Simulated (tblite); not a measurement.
Species: C₆H₅NOS.
Atom-mapped SMILES: `[OH:1][c:2]1[cH:3][nH:4][c:5]2[cH:6][cH:7][s:8][c:9]12` (hydrogens: H10 on O1; H11 on C3; H12 on N4; H13 on C6; H14 on C7)

Cartesian coordinates in Å at the GFN2-xTB level; atoms count from 1:
```xyz
14
C6H5NOS angstrom
O      2.4427   -1.5089   -0.3964
C      1.5066   -0.5504   -0.1503
C      1.7701    0.7600    0.1730
N      0.5879    1.4385    0.3518
C     -0.4412    0.5781    0.1458
C     -1.8537    0.5910    0.1599
C     -2.3519   -0.6344   -0.1417
S     -1.1431   -1.8413   -0.4517
C      0.1025   -0.6706   -0.1692
H      1.9918   -2.3368   -0.5952
H      2.7188    1.2420    0.2851
H      0.5137    2.4109    0.5941
H     -2.4639    1.4484    0.3786
H     -3.3809   -0.9270   -0.2060
```

Computed values, GFN2-xTB/tblite, gas phase, harmonic and unscaled. This tight-binding method is rough: wavenumbers can miss measured ones by several per cent, in bad cases by 10 to 20. One conformer, not necessarily the lowest.

Harmonic wavenumbers (cm⁻¹): 168.2, 222.9, 231.6, 311.8, 347.7, 423.0, 468.3, 491.4, 509.1, 577.3, 599.0, 618.7, 683.9, 711.8, 742.8, 746.5, 809.4, 821.0, 1024.2, 1063.6, 1083.2, 1119.3, 1160.4, 1193.8, 1251.2, 1321.1, 1408.6, 1437.9, 1508.0, 1555.7, 1598.9, 3130.3, 3165.6, 3186.7, 3497.0, 3547.3.

A = 2522, B = 1443, C = 917.7 MHz; mass 139.009 u (most abundant isotopes); point group Cs, symmetry number 1.

Question: What is the zero-point energy?

Answer: ½Σν̃ = 21369 cm⁻¹ = 255.63 kJ/mol.

Question: Give the ideal-gas entropy at 273.15 K and 1 bar in the rigid-rotor, harmonic-oscillator model (classical rotation).

Answer: Translation 168.58, rotation 120.06, vibration 54.89: S = 343.5 J/(mol K).

Question: And Cp and H(273.15 K) − H(0)?

Answer: Cp = 123.26 J/(mol K), of which vibrations give 90.00 (their classical limit is 36 R = 299.3); H(273.15 K) − H(0) = 18.93 kJ/mol without the zero-point energy, 9.85 from vibrations.

Question: How do the functions run with temperature in this model?

Answer: 
| T (K) | S (J/(mol K)) | Cp (J/(mol K)) | H − H(0) (kJ/mol) | G − H(0) (kJ/mol) | ln q(vib) |
| --- | --- | --- | --- | --- | --- |
| 100 | 262.0 | 51.4 | 3.84 | -22.36 | 0.19 |
| 200 | 310.0 | 92.9 | 11.01 | -50.99 | 1.20 |
| 300 | 355.6 | 133.7 | 22.38 | -84.29 | 2.70 |
| 500 | 439.4 | 194.9 | 55.72 | -163.97 | 6.31 |
| 800 | 543.3 | 245.4 | 122.64 | -312.00 | 11.89 |
| 1000 | 600.3 | 265.1 | 173.80 | -426.49 | 15.39 |

q(vib) and H(0) count from the zero-point level.

Question: Which modes carry the vibrational entropy at 273.15 K?

Answer: 168.2 cm⁻¹: 9.59; 222.9 cm⁻¹: 7.44; 231.6 cm⁻¹: 7.16; 311.8 cm⁻¹: 5.07; 347.7 cm⁻¹: 4.36; 423.0 cm⁻¹: 3.18 J/(mol K); the other 30 give 18.09 together.

Question: What must be added to the electronic energy to get the Gibbs energy at 273.15 K and 1 bar?

Answer: ZPE + [H(273.15 K) − H(0)] − T·S = 255.63 + 18.93 − 93.83 = 180.73 kJ/mol.

Hindered rotation and anharmonicity are outside this model. Other conformers, if any are populated, would add a mixing term that is left out.

Cost: the GFN2-xTB harmonic vibrations run behind this (14 atoms in its input) took 0.47 s of wall time on one thread of Arm Neoverse V1. The host was shared with other jobs, which can slow a run.
